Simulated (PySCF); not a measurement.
C₄NiO₄ (SMILES [O+]#[C-]->[Ni](<-[C-]#[O+])(<-[C-]#[O+])<-[C-]#[O+]), singlet, geometry from GFN2-xTB (such geometries of metal compounds can be far from the true shape); HF/STO-3G (PySCF).

Starting point, a job that works:

Input for PySCF:
```python
from pyscf import gto, scf

mol = gto.Mole()
mol.atom = '''
    Ni   -0.000036   -0.007737    0.019609
    O     1.939237    1.490328   -1.618852
    C     1.192848    0.915000   -0.991112
    O     1.443173   -1.426183    2.163261
    C     0.885472   -0.880792    1.342485
    O    -1.421998   -1.962631   -1.668037
    C    -0.875479   -1.212073   -1.019873
    O    -1.947519    1.869104    1.192875
    C    -1.199273    1.147447    0.744024
'''
mol.basis = 'sto-3g'
mol.charge = 0
mol.spin = 0
mol.verbose = 3
mol.build()

mf = scf.RHF(mol)
mf.kernel()
mf.analyze()
```

It converges to -1934.78597 Eh.

Edit:
```diff
 mol.atom = '''
-    Ni   -0.000036   -0.007737    0.019609
-    O     1.939237    1.490328   -1.618852
-    C     1.192848    0.915000   -0.991112
-    O     1.443173   -1.426183    2.163261
-    C     0.885472   -0.880792    1.342485
-    O    -1.421998   -1.962631   -1.668037
-    C    -0.875479   -1.212073   -1.019873
-    O    -1.947519    1.869104    1.192875
-    C    -1.199273    1.147447    0.744024
+Ni   -0.00006769   -0.01462111    0.03705640
+O     3.66462712    2.81631215   -3.05918654
+C     2.25415637    1.72909893   -1.87292941
+O     2.72720233   -2.69509444    4.08797079
+C     1.67329951   -1.66445476    2.53692884
+O    -2.68718737   -3.70883522   -3.15213308
+C    -1.65441601   -2.29048601   -1.92728050
+O    -3.68027663    3.53209540    2.25420626
+C    -2.26629718    2.16836086    1.40600223
 '''
```

What happens when this is run?

Coordinates in bohr were typed where the program reads ångström. The run doesn't converge: `SCF not converged.`.

Edit:
```diff
 '''
-mol.basis = 'sto-3g'
+mol.basis = '6-311g**'
 mol.charge = 0
```

What happens when this is run?

6-311G** has no functions for one of the elements. The run stops with an error: `pyscf.lib.exceptions.BasisNotFoundError: Basis set not found for Ni in 6-311g**`.
